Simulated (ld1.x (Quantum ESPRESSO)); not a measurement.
**Scattering properties, ultrasoft potential for mercury (Hg)**

ld1.x (Quantum ESPRESSO) 7.5 input, shortened:

```
&input
   title='Hg', zed=80., rel=0, dft='PBE', iswitch=3,
   config='[Xe] 4f14 5d10 6s2 6p0'
 /
 &inputp
   pseudotype=3, tm=.true., lloc=-1, rcloc=1.60,
   nlcc=.true., new_core_ps=.true., rcore=0.55,
   which_augfun='PSQ', rmatch_augfun_nc=.true.
 /
8
5S  1  0   2.00   0.00  1.45  1.65  0.0
6S  2  0   2.00   0.00  1.45  1.65  0.0
5P  2  1   6.00   0.00  1.45  1.90  0.0
6P  3  1   0.00   0.00  1.45  1.90  0.0
5D  3  2  10.00   0.00  1.90  2.00  0.0
5D  3  2   0.00  -0.45  1.90  2.00  0.0
4F  4  3  14.00   0.00  0.60  0.80  0.0
4F  4  3   0.00  -3.70  0.60  0.80  0.0
 &test
   configts(1)='4f14 5s2 5p6 5d10 6s2 6p0'
 /
```

The phase is arctan(r·u′/u) with u = r·R(r), unwrapped; energies in Ry, scanned from -10 to 5 Ry. A pole is an energy at which the radial function vanishes at the test radius. The pseudo phase is shifted by a multiple of π to meet the all-electron one at the reference energy, and phase errors are pseudo minus all-electron; the curves can meet again beyond the range given. Levels narrower than the energy grid can be missing from the lists of poles.

**Question.** For each channel, where are the poles, and over which energies does the pseudopotential scatter like the atom?

**Answer.**

```json
{"channel": "s", "radius (bohr)": "2.20", "reference energy (Ry)": "-0.39", "poles, all-electron": "-6.76, 4.53", "poles, pseudo": "-6.76, 4.56", "unbroken range about the reference energy with phases within 0.05 rad": "the whole range", "phase error 1 Ry above the reference energy (rad)": "+0.000"}
{"channel": "p", "radius (bohr)": "2.20", "reference energy (Ry)": "-0.10", "poles, all-electron": "-4.36", "poles, pseudo": "-6.62, -4.36", "unbroken range about the reference energy with phases within 0.05 rad": "above -6.3", "phase error 1 Ry above the reference energy (rad)": "-0.013"}
{"channel": "d", "radius (bohr)": "2.20", "reference energy (Ry)": "-0.89", "poles, all-electron": "-0.26", "poles, pseudo": "-0.26", "unbroken range about the reference energy with phases within 0.05 rad": "the whole range", "phase error 1 Ry above the reference energy (rad)": "+0.000"}
{"channel": "f", "radius (bohr)": "2.20", "reference energy (Ry)": "-8.19", "poles, all-electron": "4.61", "poles, pseudo": "4.70", "unbroken range about the reference energy with phases within 0.05 rad": "the whole range", "phase error 1 Ry above the reference energy (rad)": "+0.000"}
```

The ghost test of this file was not conclusive. Its overlap operator is not positive definite in a basis up to 400 Ry (lowest eigenvalue p -0.24), so the file is unfit for use: the generalised eigenproblem breaks down once the basis is large enough, and its test numbers describe a broken file.

Phases in the p channel:

```csv
E (Ry),all-electron,pseudo
-10.00,1.416,4.561
-9.52,1.411,4.557
-9.04,1.406,4.552
-8.56,1.400,4.548
-8.08,1.393,4.543
-7.60,1.385,4.540
-7.12,1.375,4.546
-6.64,1.363,2.190
-6.16,1.346,1.311
-5.68,1.319,1.300
-5.20,1.258,1.243
-4.72,0.668,0.632
-4.24,-1.635,-1.637
-3.76,-1.732,-1.736
-3.28,-1.773,-1.777
-2.80,-1.804,-1.807
-2.32,-1.835,-1.837
-1.84,-1.869,-1.872
-1.36,-1.912,-1.914
-0.88,-1.969,-1.970
-0.40,-2.052,-2.052
0.08,-2.182,-2.182
0.56,-2.413,-2.416
1.04,-2.849,-2.868
1.52,-3.496,-3.540
2.00,-3.996,-4.040
2.48,-4.264,-4.300
2.96,-4.411,-4.442
3.44,-4.503,-4.531
3.92,-4.565,-4.591
4.40,-4.610,-4.636
4.88,-4.645,-4.671
```

The calculation behind this took 3.1 s of wall time on one thread (processor not recorded).
